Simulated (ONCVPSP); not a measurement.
**scandium (Sc): ONCV pseudisation with PBE, scalar-relativistic reference atom.**

* Element: Sc (Z = 21)
* Generator: ONCVPSP 4.0.1
* Type: optimised norm-conserving Vanderbilt (ONCV)
* Functional: PBE
* Relativity: scalar-relativistic
* Frozen core: [Ne]
* Valence charge: 11
* Reference configuration: 3s2 3p6 3d1 4s2
* Partial waves: 3s+4s: rc 2.00 bohr, ncon 4, nbas 8, qcut 5.2 1/bohr, 2 projectors; 3p: rc 1.85 bohr, ncon 4, nbas 7, qcut 6.8 1/bohr, 2 projectors, debl 3.3 Ha; 3d: rc 2.70 bohr, ncon 4, nbas 9, qcut 6.5 1/bohr, 2 projectors, debl 2.1 Ha
* Local potential: polynomial inside 1.25 bohr (lpopt 3, dvloc0 3 Ha)
* Core correction: Teter function, fcfact 3.25, rcfact 1.05

All-electron outer shells of the reference configuration (PBE, scalar-relativistic, ld1.x):

```csv
shell,level (eV),outermost node (bohr),outermost maximum (bohr)
2p,-388.26,–,0.23
3s,-55.04,0.42,0.92
3p,-33.63,0.39,0.97
4s,-4.18,1.33,3.14
3d,-3.23,–,1.10
```

(1) Estimate the cutoffs (Ha) at which the residual kinetic energy of the hardest occupied pseudo-wave falls to 1 and 0.1 mHa per electron.

(2) What does a ghost test show?

(3) Which valence shell sets the plane-wave cutoff?

Answers

(1) 16 Ha and 19 Ha.

(2) No bound ghost flagged; no localised positive-energy state flagged.

(3) 3p: 16 Ha for 1 mHa per electron, against 14 Ha for 3d.

Its largest configuration-test error is -512 meV (3s1 3p6 3d1 4s2). 1 of 4 tests not solved or not reliable.

The ONCVPSP run behind this needed 3.2 s of wall time on one thread (processor not recorded).
